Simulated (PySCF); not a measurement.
Compound: C7H9N.
Atom-mapped SMILES: `[CH2:1]=[CH:2]/[CH:3]=[C:4](\[CH:5]=[CH2:6])[N:7]=[CH2:8]` (hydrogens: H9, H10 on C1; H11 on C2; H12 on C3; H13 on C5; H14, H15 on C6; H16, H17 on C8)

Cartesian coordinates in Å at the PBE0-D3(BJ)/def2-SVP level; atoms count from 1:
```
atom  x, y, z in Å
C1    -2.8317   -1.4936   -0.8201
C2    -2.0050   -0.5338   -0.3709
C3    -0.5665   -0.6586   -0.3478
C4     0.3306    0.2794    0.0742
C5    -0.0423    1.5934    0.5944
C6     0.8378    2.5509    0.9169
N7     1.7041    0.0554   -0.0460
C8     2.2279   -1.0097    0.3908
H9    -2.4463   -2.4410   -1.2097
H10   -3.9158   -1.3624   -0.8093
H11   -2.4463    0.3940    0.0068
H12   -0.1576   -1.5882   -0.7583
H13   -1.1104    1.7810    0.7265
H14    1.9110    2.3934    0.7844
H15    0.5026    3.5149    1.3057
H16    1.6519   -1.7872    0.9292
H17    3.3013   -1.1875    0.2353
```

All values: B3LYP/def2-SVPD (PySCF, non-relativistic), on one gas-phase PBE0-D3(BJ)/def2-SVP geometry that isn't relaxed in the solvent. The solvent is an IEF-PCM continuum (Bondi radii, 1.10 Å for H, scaled by 1.2), and excitations are vertical TDDFT with non-equilibrium linear response and a frozen core. Only the electrostatic response of the medium enters.

Gas-phase singlets (H = HOMO, L = LUMO):

```
state  E (eV)  λ (nm)      f  leading configuration
   S1   3.804     326  0.201                H→L 64%
   S2   4.479     277  0.287              H→L+1 57%
   S3   4.638     267  0.221              H-1→L 63%
   S4   5.370     231  0.018              H→L+2 62%
   S5   5.584     222  0.086            H-1→L+1 74%
```

**Question.** What are the lowest 5 singlets in chloroform (ε = 4.711)?

**Answer.** 
```json
{"state": "S1", "E (eV)": "3.780", "λ (nm)": "328", "f": "0.392", "leading configuration": "H→L 77%", "change by rank (eV)": "-0.024"}
{"state": "S2", "E (eV)": "4.386", "λ (nm)": "283", "f": "0.423", "leading configuration": "H→L+1 78%", "change by rank (eV)": "-0.093"}
{"state": "S3", "E (eV)": "4.649", "λ (nm)": "267", "f": "0.078", "leading configuration": "H-1→L 84%", "change by rank (eV)": "+0.011"}
{"state": "S4", "E (eV)": "5.393", "λ (nm)": "230", "f": "0.020", "leading configuration": "H→L+2 64%", "change by rank (eV)": "+0.023"}
{"state": "S5", "E (eV)": "5.570", "λ (nm)": "223", "f": "0.080", "leading configuration": "H-1→L+1 78%", "change by rank (eV)": "-0.014"}
```

**Question.** What are the lowest 5 singlets in methanol (ε = 32.61)?

**Answer.** 
```tsv
state	E (eV)	λ (nm)	f	leading configuration	change by rank (eV)
S1	3.832	324	0.372	H→L 75%	+0.028
S2	4.415	281	0.402	H→L+1 76%	-0.064
S3	4.682	265	0.088	H-1→L 83%	+0.044
S4	5.410	229	0.020	H→L+2 63%	+0.040
S5	5.588	222	0.074	H-1→L+1 78%	+0.004
```

**Question.** How do the frontier levels move from gas to methanol?

**Answer.** 
| orbital | gas (eV) | solvent (eV) | change (eV) | Löwdin shares, gas | Löwdin shares, solvent |
| --- | --- | --- | --- | --- | --- |
| LUMO+2 | 0.28 | 0.31 | +0.03 | C2 22 %, C1 16 %, C5 10 %, C6 9 % | C2 23 %, C1 17 %, C5 10 %, C6 9 % |
| LUMO+1 | -0.86 | -0.81 | +0.05 | N7 24 %, C8 24 %, C6 13 %, C5 12 % | C8 26 %, N7 25 %, C6 12 %, C5 12 % |
| LUMO | -1.82 | -1.81 | +0.01 | C1 15 %, C8 14 %, C3 14 %, C4 11 % | C1 15 %, C3 14 %, C8 12 %, C4 12 % |
| HOMO | -5.91 | -5.93 | -0.02 | C3 18 %, C1 18 %, C4 15 %, C6 11 % | C3 18 %, C1 18 %, C4 16 %, C6 11 % |
| HOMO-1 | -7.47 | -7.51 | -0.04 | N7 38 %, C6 16 %, C5 16 %, C8 10 % | N7 38 %, C6 15 %, C5 15 %, C8 10 % |
| HOMO-2 | -8.19 | -8.21 | -0.02 | C2 19 %, C1 14 %, C5 13 %, N7 13 % | C2 19 %, C1 14 %, C5 14 %, N7 12 % |
| HOMO-3 | -8.96 | -8.94 | +0.02 | N7 24 %, C8 19 %, C2 14 %, C3 13 % | N7 25 %, C8 19 %, C2 14 %, C3 12 % |

The HOMO–LUMO gap goes from 4.09 to 4.13 eV.

Timing: 3 timed runs behind this (TDDFT B3LYP/def2-SVPD; inputs of 17 atoms) took 48 to 59 s of wall time each, on one thread (processor not recorded).
